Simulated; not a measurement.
All-electron atom: Tc2+ in [Kr] 4d5.

Method: scalar-relativistic Kohn-Sham, revPBE, spin-polarised, spherical densities, point nucleus; open shells are filled with parallel spins first (spin-orbit coupling, left out, can overturn this in heavy ions); computed with a radial shooting solver on a logarithmic mesh with Libxc functionals.

Energy parts (hartree):
| part | energy |
|---|---|
| total | -4285.13234 |
| kinetic | 4424.82820 |
| electron-nucleus | -10303.16644 |
| Hartree | 1721.46314 |
| exchange-correlation | -128.25724 |

Orbitals (lengths in bohr, moments of r in powers of bohr; <r^-3> diverges for s and p1/2; r(max) is where P^2 peaks):
| orbital | occ. | eigenvalue (hartree) | <1/r> | <r^-3> | <r^2> | r(max) |
|---|---|---|---|---|---|---|
| 1s up | 1 | -767.5280 | 44.71 | - | 0.001586 | 0.02228 |
| 1s down | 1 | -767.5287 | 44.71 | - | 0.001586 | 0.02228 |
| 2s up | 1 | -110.0078 | 10.09 | - | 0.02638 | 0.1262 |
| 2s down | 1 | -109.9840 | 10.09 | - | 0.02637 | 0.1262 |
| 2p up | 3 | -98.50213 | 9.793 | 2768 | 0.02077 | 0.1008 |
| 2p down | 3 | -98.48453 | 9.794 | 2769 | 0.02076 | 0.1008 |
| 3s up | 1 | -19.64379 | 3.481 | - | 0.1975 | 0.3723 |
| 3s down | 1 | -19.63244 | 3.480 | - | 0.1975 | 0.3723 |
| 3p up | 3 | -15.86884 | 3.312 | 468.2 | 0.2016 | 0.3657 |
| 3p down | 3 | -15.85573 | 3.312 | 467.8 | 0.2015 | 0.3658 |
| 3d up | 5 | -9.76698 | 3.082 | 62.66 | 0.1911 | 0.3114 |
| 3d down | 5 | -9.74552 | 3.082 | 62.63 | 0.1908 | 0.3117 |
| 4s up | 1 | -3.33146 | 1.284 | - | 1.276 | 0.9524 |
| 4s down | 1 | -3.20906 | 1.297 | - | 1.258 | 0.9470 |
| 4p up | 3 | -2.30669 | 1.143 | 68.80 | 1.579 | 1.027 |
| 4p down | 3 | -2.17291 | 1.155 | 70.73 | 1.559 | 1.020 |
| 4d up | 5 | -0.87344 | 0.8257 | 5.200 | 3.051 | 1.268 |
| 4d down | 0 | -0.73321 | 0.8163 | 5.154 | 3.233 | 1.256 |
| 5s up | 0 | -0.69805 | 0.4614 | - | 8.849 | 2.479 |
| 5p up | 0 | -0.49675 | 0.3778 | 7.832 | 12.91 | 2.985 |

The highest occupied level is 4d up at -23.768 eV. For comparison, the ionisation energy in NIST's Atomic Spectra Database is 29.550 eV (semi-empirical). In exact Kohn-Sham theory the highest level is minus the ionisation energy, but local and semilocal functionals leave it too shallow, through self-interaction and a potential that decays too fast; potentials with the right tail come closer.

The run behind this took 0.2 s of wall time on one thread (processor not recorded).
